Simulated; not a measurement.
Input (CCSD(T)/def2-SVPD):

Input:
```yaml
crystal:
  periodic: [false, false, false]
  atoms:
    - {symbol: I, position_ang: [-1.85979164, 0.09530544, 0.01461599]}
    - {symbol: C, position_ang: [-0.00420179, -1.24815986, 0.21982951]}
    - {symbol: I, position_ang: [1.86058508, 0.07601455, -0.02380418]}
    - {symbol: H, position_ang: [-0.01684171, -1.59100025, -0.83200298]}
basis:
  gaussian:
    orbitals: def2-SVPD
total_charge: -1
magnetization: {spin_polarized: false}
correlation: {method: ccsd_t, electrons: outside_noble_gas}
```

Output:

```
Functional definition: HF
integrals: 0.15 GiB planned
1169 factors; integrals over basis functions are off by at most 2.8e-4 eV
mean field: 0.46 GiB planned
mean field evaluation 1: about -17187.7710 eV, gradient 1.9e1 eV
mean field evaluation 2: about -17187.9081 eV, gradient 2.0e1 eV
mean field evaluation 4: about -17189.2767 eV, gradient 2.3e0 eV
mean field evaluation 8: about -17189.3347 eV, gradient 4.0e-1 eV
mean field evaluation 16: about -17189.3390 eV, gradient 2.7e-6 eV
mean field evaluation 32: about -17176.9199 eV, gradient 4.1e1 eV
mean field -17189.33897742 eV, -631.6965560678 hartree, gradient 2.7e-6 eV, S^2 0.000000; 1 other end points of the search recorded, 0 dependent functions left out
19 core orbitals not correlated
reference -17189.33897742 eV, -631.6965560678 hartree; 10, 10 occupied and 69, 69 virtual orbitals, 1169 factors
second order -9.86372562 eV of doubles, -0.00000000 eV of singles
coupled cluster: 0.28 GiB planned
cycle   1  -10.19706154 eV  change   -3.3e-1 eV  update   1.1e-1
cycle   2  -10.53167637 eV  change   -3.3e-1 eV  update   3.7e-2
cycle   3  -10.62610543 eV  change   -9.4e-2 eV  update   2.0e-2
cycle   4  -10.62619139 eV  change   -8.6e-5 eV  update   5.3e-3
cycle   5  -10.62469655 eV  change    1.5e-3 eV  update   2.3e-3
cycle   6  -10.62491451 eV  change   -2.2e-4 eV  update   1.1e-3
cycle   7  -10.62503610 eV  change   -1.2e-4 eV  update   5.4e-4
cycle   8  -10.62521056 eV  change   -1.7e-4 eV  update   3.3e-4
cycle   9  -10.62523077 eV  change   -2.0e-5 eV  update   1.4e-4
cycle  10  -10.62517600 eV  change    5.5e-5 eV  update   6.2e-5
cycle  11  -10.62519820 eV  change   -2.2e-5 eV  update   3.0e-5
cycle  12  -10.62520040 eV  change   -2.2e-6 eV  update   1.2e-5
perturbative correction -0.47636736 eV, -0.0175061776 hartree
Total energy: -17200.44054518 eV, -632.1045311580 hartree
```

It need not be the lowest isomer of its formula. Whether it binds its extra electron was not tested at this geometry.
